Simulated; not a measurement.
Reaction (redistribution): `BC[SiH3]` + `BC[SiH](O)F` → `O[SiH](F)C[SiH3]` + `BCB`

Calculated with an electronic-structure code (gas phase, PBE0-D4/def2-TZVP geometries, no zero-point term in ΔE). CCSD(T)/CBS is the MP2 limit (def2-TZVPP, def2-QZVPP) plus CCSD(T) − MP2 in def2-TZVPP, frozen cores. Each species was taken in one conformer, which may not be the lowest.

| species | CCSD(T)/CBS(def2) energy (Eh) |
| --- | --- |
| `BC[SiH3]` | -356.11784 |
| `BC[SiH](O)F` | -530.62157 |
| `O[SiH](F)C[SiH3]` | -795.52417 |
| `BCB` | -91.21084 |

**Question.** Work out ΔE.

**Answer.** ΔE = (-795.52417) + (-91.21084) − (-356.11784) − (-530.62157) = 0.00440 Eh = +2.8 kcal/mol.

Largest T1 diagnostic among the species: 0.012.

In def2-TZVPP, CCSD(T) changes the Hartree–Fock value by +0.7 kcal/mol (the triples alone add +0.2 kcal/mol) and MP2 changes it by +0.8 kcal/mol.

Wall-clock times of runs on species here: CCSD(T)/def2-TZVPP single point (4 runs), 20 s to 4.8 min each. They ran on 2 to 4 threads of Arm Neoverse V1. Shared hosts; development build.
